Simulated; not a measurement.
Cr(mesitylene)(CO)3 (C₁₂H₁₂CrO₃), relaxed as a singlet with RKS r2SCAN-D4/def2-SVP, starting from the GFN2-xTB geometry. Force threshold 0.03 eV/Å.

The restricted singlet is unstable towards broken spin symmetry in Hartree–Fock (as tested in another run); at r2SCAN-D4/def2-SVP this wasn't settled.

Start:

```xyz
28

C    -1.4436   -1.5355   -2.1643
C    -0.8920   -0.5196   -1.2087
C    -1.5648   -0.2573    0.0035
C    -1.1037    0.7319    0.8798
C    -1.8588    1.0592    2.1336
C     0.0267    1.4963    0.5206
C     0.7060    1.2520   -0.6785
C     1.8621    2.1121   -1.0945
C     0.2268    0.2499   -1.5486
C     0.8468   -1.0710    2.2438
C     2.4209   -0.9025    0.4754
C     0.6808   -2.5120    0.3650
Cr    0.6128   -0.6968    0.4785
O     1.0421   -1.3541    3.3482
O     3.5615   -1.0901    0.5151
O     0.7772   -3.6645    0.3415
H    -0.6799   -1.8657   -2.8650
H    -1.8192   -2.4047   -1.6274
H    -2.2702   -1.1069   -2.7348
H    -2.4778   -0.7958    0.2312
H    -1.1733    1.3065    2.9423
H    -2.4750    0.2195    2.4475
H    -2.5105    1.9197    1.9673
H     0.3380    2.3154    1.1591
H     2.3206    2.5917   -0.2325
H     2.6196    1.5190   -1.6037
H     1.5242    2.8912   -1.7810
H     0.7026    0.1124   -2.5131
```

Question: Estimate the energy that the relaxation releases and the steps that it takes.

Answer: 8.3 kcal/mol, in 10 steps; 46 s on 2 threads of AMD EPYC 7R13 on a shared host and a share (18 GiB) of an NVIDIA H100 80GB HBM3. The force fell under the threshold at step 6, but the optimiser went on and released 0.004 eV more. No frequencies were taken in this run, so the end may be a saddle point.

Question: Does the start keep its bonding and symmetry?

Answer: By distances, no bond broke or formed. The bond that changes most is C3–Cr13, from 2.27 to 2.21 Å (atoms count from 1). Point group C3 at the start, C3 at the end, both within 0.05 Å.

Question: Predict the relaxed structure.

Answer: 
Cartesian coordinates in Å:
```
C -1.442 -1.630 -2.087
C -0.920 -0.548 -1.187
C -1.572 -0.254 0.041
C -1.077 0.756 0.908
C -1.765 1.045 2.210
C 0.062 1.508 0.511
C 0.730 1.231 -0.712
C 1.942 2.021 -1.112
C 0.217 0.216 -1.564
C 0.527 -1.053 2.222
C 2.390 -0.585 0.519
C 0.661 -2.426 0.057
Cr 0.567 -0.644 0.443
O 0.478 -1.294 3.357
O 3.549 -0.522 0.552
O 0.701 -3.555 -0.211
H -0.632 -2.087 -2.673
H -1.939 -2.423 -1.511
H -2.178 -1.209 -2.793
H -2.427 -0.860 0.354
H -1.057 1.431 2.958
H -2.239 0.143 2.620
H -2.550 1.805 2.060
H 0.470 2.263 1.188
H 2.508 2.357 -0.232
H 2.614 1.425 -1.746
H 1.637 2.914 -1.683
H 0.745 -0.026 -2.489
```
Bond lengths: 9 × C–Cr 1.83 to 2.21 Å; 9 × C–C 1.42 to 1.50 Å; 3 × C–O 1.16 Å; 12 × C–H 1.09 to 1.10 Å.
